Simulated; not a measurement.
Results of a calculation; reference values are marked as such.
Initial-state core-level shifts of the actinium ion Ac+ when its valence configuration changes from [Rn] 7s2. Level of theory: Dirac Kohn-Sham, BLYP, spin-unpolarised, spherical densities, finite nucleus; open shells fill j = l - 1/2 first; Fermi nuclear charge, rms radius 5.6697 fm (a radial shooting solver on a logarithmic mesh with Libxc functionals). Shifts are changes of the shell-averaged eigenvalues in eV (positive: less bound); the change of the density at the nucleus, which sets a Mossbauer isomer shift, is in e/bohr^3, on a base of 4.848e+06.

| valence | 2s | 5s | 5p | 5d | density at nucleus |
|---|---|---|---|---|---|
| 7s1.5 7p0.5 | -0.477 | -0.475 | -0.473 | -0.470 | -59.8 |
| 6d0.5 7s1.5 | +0.748 | +0.730 | +0.729 | +0.730 | -82.5 |
| 7s1 7p1 | -0.944 | -0.941 | -0.938 | -0.932 | -121.9 |
| 6d1 7s1 | +1.457 | +1.424 | +1.422 | +1.425 | -159.8 |
| 6d0.5 7s0.5 7p1 | -0.190 | -0.206 | -0.204 | -0.198 | -203.3 |

Time and hardware: 6 timed runs behind this needed 0.21 to 0.22 s of wall time each (median 0.21 s), on one thread (processor not recorded).
